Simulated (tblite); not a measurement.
Compound: C6H10FGeN.
Numbering: `[CH2:1]=[N:2][Ge@@H:3]1[CH2:4][CH:5]=[CH:6][C@H:7]([F:8])[CH2:9]1` (hydrogens: H10, H11 on C1; H12 on Ge3; H13, H14 on C4; H15 on C5; H16 on C6; H17 on C7; H18, H19 on C9)

Computed with GFN2-xTB (tblite), gas phase: L-BFGS steps from a force-field or distance-geometry start until the largest atomic force falls under 0.01 eV/Å.

Step 26: E = -747.1510 eV
```
atom  x, y, z in Å  |  force x, y, z in eV/Å
C1      3.2906    0.3674    0.1104   -0.029  -0.044   0.006
N2      2.4115   -0.5153   -0.0178    0.136  -0.108   0.020
Ge3     0.7943   -0.3981   -0.8996   -0.178  -0.064  -0.085
C4     -0.0992    1.3702   -0.6381   -0.033   0.034   0.011
C5     -1.5769    1.1921   -0.6781   -0.007   0.003   0.039
C6     -2.2143    0.2068   -0.0544    0.042   0.009  -0.053
C7     -1.4951   -0.8529    0.7284    0.043   0.087  -0.001
F8     -0.7141   -0.2355    1.7084    0.065   0.004   0.036
C9     -0.5371   -1.6682   -0.1342    0.004  -0.027   0.020
H10     4.1982    0.1302    0.6662   -0.060  -0.007  -0.024
H11     3.2433    1.3841   -0.2949   -0.023  -0.008   0.052
H12     1.0551   -0.7714   -2.3584   -0.001   0.059   0.122
H13     0.1875    1.6890    0.3660    0.057   0.056  -0.004
H14     0.2461    2.1245   -1.3435   -0.108   0.021  -0.006
H15    -2.1404    1.9417   -1.2190   -0.031  -0.069  -0.032
H16    -3.2910    0.1323   -0.0812    0.008   0.024  -0.024
H17    -2.2006   -1.4870    1.2847    0.046   0.017  -0.080
H18    -1.1045   -2.1740   -0.9134    0.017   0.025  -0.019
H19    -0.0633   -2.4268    0.4844    0.051  -0.011   0.021
```

Step 27: E = -747.1559 eV
```
atom  x, y, z in Å  |  force x, y, z in eV/Å
C1      3.2956    0.3572    0.1216   -0.029  -0.069  -0.006
N2      2.4152   -0.5183   -0.0381    0.105  -0.120   0.019
Ge3     0.7973   -0.3914   -0.9090   -0.247  -0.004  -0.106
C4     -0.1077    1.3782   -0.6520   -0.044   0.001   0.025
C5     -1.5852    1.1937   -0.6788   -0.026  -0.043  -0.007
C6     -2.2175    0.2049   -0.0547    0.052   0.009   0.001
C7     -1.4899   -0.8510    0.7291    0.031   0.090  -0.003
F8     -0.7111   -0.2265    1.7088    0.023  -0.019   0.003
C9     -0.5259   -1.6622   -0.1325   -0.032  -0.015   0.035
H10     4.1977    0.0924    0.6712   -0.009   0.020  -0.006
H11     3.2548    1.3854   -0.2517   -0.026   0.009   0.056
H12     1.0466   -0.7780   -2.3660    0.013   0.067   0.124
H13     0.1787    1.6975    0.3519    0.084   0.066  -0.003
H14     0.2264    2.1372   -1.3589   -0.099  -0.016   0.012
H15    -2.1565    1.9375   -1.2195   -0.022  -0.052  -0.027
H16    -3.2965    0.1342   -0.0699    0.075   0.009  -0.030
H17    -2.1931   -1.4906    1.2848    0.087   0.053  -0.088
H18    -1.0931   -2.1750   -0.9072    0.018   0.022  -0.027
H19    -0.0454   -2.4159    0.4869    0.045  -0.005   0.027
```

Step 28: E = -747.1616 eV
```
atom  x, y, z in Å  |  force x, y, z in eV/Å
C1      3.2997    0.3430    0.1349   -0.024  -0.087  -0.018
N2      2.4204   -0.5253   -0.0606    0.004  -0.114  -0.021
Ge3     0.7967   -0.3830   -0.9207   -0.221   0.067  -0.066
C4     -0.1182    1.3888   -0.6677   -0.048  -0.028   0.041
C5     -1.5947    1.1952   -0.6803   -0.036  -0.072  -0.060
C6     -2.2196    0.2026   -0.0550    0.053   0.009   0.067
C7     -1.4824   -0.8475    0.7301    0.020   0.063  -0.005
F8     -0.7068   -0.2161    1.7100   -0.017  -0.037  -0.031
C9     -0.5125   -1.6549   -0.1299   -0.062  -0.001   0.039
H10     4.1960    0.0479    0.6755    0.053   0.053   0.015
H11     3.2642    1.3845   -0.1996   -0.034   0.006   0.064
H12     1.0351   -0.7851   -2.3720    0.029   0.072   0.089
H13     0.1687    1.7112    0.3351    0.109   0.066  -0.006
H14     0.2019    2.1523   -1.3772   -0.082  -0.055   0.025
H15    -2.1758    1.9311   -1.2211   -0.016  -0.028  -0.025
H16    -3.3006    0.1362   -0.0574    0.131  -0.016  -0.036
H17    -2.1821   -1.4944    1.2833    0.108   0.083  -0.074
H18    -1.0781   -2.1746   -0.9007    0.007   0.008  -0.028
H19    -0.0218   -2.4029    0.4893    0.023   0.011   0.030
```

Step 29: E = -747.1670 eV
```
atom  x, y, z in Å  |  force x, y, z in eV/Å
C1      3.3014    0.3274    0.1470   -0.031  -0.095  -0.029
N2      2.4246   -0.5354   -0.0802   -0.099  -0.070  -0.072
Ge3     0.7927   -0.3736   -0.9314   -0.115   0.110   0.011
C4     -0.1283    1.3996   -0.6812   -0.041  -0.039   0.053
C5     -1.6032    1.1956   -0.6830   -0.030  -0.068  -0.091
C6     -2.2196    0.2005   -0.0544    0.044   0.012   0.103
C7     -1.4741   -0.8433    0.7310    0.016   0.019  -0.005
F8     -0.7023   -0.2072    1.7111   -0.032  -0.036  -0.042
C9     -0.5002   -1.6479   -0.1266   -0.064   0.009   0.020
H10     4.1940    0.0083    0.6782    0.096   0.076   0.028
H11     3.2678    1.3808   -0.1505   -0.040  -0.022   0.075
H12     1.0234   -0.7905   -2.3747    0.042   0.074   0.029
H13     0.1607    1.7276    0.3195    0.116   0.056  -0.012
H14     0.1783    2.1660   -1.3938   -0.061  -0.082   0.025
H15    -2.1933    1.9239   -1.2237   -0.013  -0.007  -0.027
H16    -3.3011    0.1376   -0.0470    0.144  -0.046  -0.038
H17    -2.1695   -1.4968    1.2804    0.091   0.087  -0.034
H18    -1.0628   -2.1727   -0.8957   -0.013  -0.013  -0.022
H19     0.0018   -2.3908    0.4910   -0.009   0.035   0.029
```

Task: Estimate the geometry and energy of step 30. (The exact step hangs on the optimiser's Hessian estimate; all steps are aligned on step 29, rigid shifts and turns removed.)

Result: E = -747.1721 eV, largest force 0.249 eV/Å
```
atom  x, y, z in Å  |  force x, y, z in eV/Å
C1      3.2990    0.3127    0.1549   -0.007  -0.067  -0.019
N2      2.4263   -0.5474   -0.0928   -0.209  -0.063  -0.120
Ge3     0.7868   -0.3648   -0.9369    0.016   0.111   0.077
C4     -0.1353    1.4089   -0.6889   -0.022  -0.032   0.053
C5     -1.6080    1.1947   -0.6864   -0.011  -0.033  -0.087
C6     -2.2165    0.1992   -0.0527    0.027   0.016   0.097
C7     -1.4664   -0.8397    0.7321    0.015  -0.022  -0.001
F8     -0.6982   -0.2017    1.7121   -0.016  -0.018  -0.027
C9     -0.4915   -1.6430   -0.1235   -0.040   0.016  -0.018
H10     4.1918   -0.0163    0.6779    0.127   0.070   0.039
H11     3.2615    1.3727   -0.1156   -0.042  -0.010   0.071
H12     1.0138   -0.7921   -2.3730    0.048   0.074  -0.033
H13     0.1573    1.7451    0.3086    0.101   0.035  -0.018
H14     0.1599    2.1760   -1.4050   -0.033  -0.092   0.009
H15    -2.2050    1.9164   -1.2278   -0.013   0.008  -0.030
H16    -3.2968    0.1379   -0.0422    0.100  -0.078  -0.031
H17    -2.1579   -1.4972    1.2772    0.039   0.062   0.023
H18    -1.0504   -2.1697   -0.8935   -0.038  -0.035  -0.010
H19     0.0199   -2.3827    0.4914   -0.041   0.056   0.027
```

The energy changes by -0.0050 eV. The first-order estimate −F·Δx gives -0.0071 eV and the mean of the old and new forces, exact on a quadratic surface, -0.0050 eV. The step makes an angle of 77° with the force vector and moves no atom by more than 0.036 Å.

The cost below is that of the whole relaxation. Time: 3.0 s of wall time. Hardware: one thread of an Intel Xeon at 2.50 GHz (shared host).
